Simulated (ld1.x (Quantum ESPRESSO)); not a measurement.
Results of a calculation; reference values are marked as such.
# Pseudopotentials across the periodic table

Generated with ld1.x 7.5 (TM, RRKJ, ultrasoft, PAW), atompaw 4.2 or ONCVPSP 4.0.1. The cutoff is in Ry: for ld1.x and atompaw files where the sum of valence levels is converged to 10 mRy in a Bessel basis, for ONCV files where the hardest occupied wave has 1 mHa per electron of residual kinetic energy. The error is the largest all-electron minus pseudo excitation energy over each file’s own test configurations (ionisations up to +4, promotions, holes and added fractions of an electron), all of which were solved. The labels leave out finer settings (local radius, basis sizes, second energies), which also bear on the numbers. Spin-polarised tests are not counted. The rows are a selection from randomly drawn settings: files with unsolved tests, undetermined cutoffs or missed reference levels are left out.

A true bound ghost makes a file unfit for plane-wave use even where its test errors are small: the radial tests pick states by their node count and pass the ghost by.

| element | potential | cutoff (Ry) | largest error (meV) | bound ghosts |
| --- | --- | --- | --- | --- |
| N | TM, PW91, non-relativistic, rc 0.70/1.15/1.05 (spd), local p, core correction no, reference 2s2 2p1 | 140 | +382 | none |
| K | TM, LDA (PZ), non-relativistic, rc 1.50/2.10/2.65 (spd), local s, core correction yes, reference 3s2 3p6 3d0 4s0 4p0 | 50 | +151 | none |
| V | TM semilocal, BP86, scalar-relativistic, rc 2.10/1.05/1.35 (spd), local s, core correction yes, reference 3p6 3d3 4s2 4p0 | 110 | +42 | none |
| Pu | TM semilocal, PBE, scalar-relativistic, rc 3.45/3.74/2.60/1.55 (spdf), local p, core correction yes, reference 5f6 6d0 7s2 7p0 | 110 | -772 | none |

(1) Fill in the row for Ba: TM, PBEsol, scalar-relativistic, rc 3.00/4.20/4.20 (spd), local d, core correction yes, reference 5d0 6s1.5 6p0.

(2) Fill in the row for Fe: PAW, PBEsol, scalar-relativistic, rc 1.35/1.45/1.10 (spd), local smoothed, core correction yes, reference 3s2 3p6 3d6 4s1.75 4p0.25.

(3) Fill in the row for F: TM, PBE, scalar-relativistic, rc 0.60/0.85/0.85 (spd), local d, core correction yes, reference 2s2 2p5.

Results:

(1) cutoff 8 Ry, largest error -49 meV, bound ghosts: s, p.

(2) cutoff 90 Ry, largest error -17 meV, bound ghosts: none.

(3) cutoff 180 Ry, largest error +361 meV, bound ghosts: none.

Run times: 7 timed runs behind this took 1.1 to 3.1 s of wall time each (median 1.9 s), on one thread (processor not recorded).
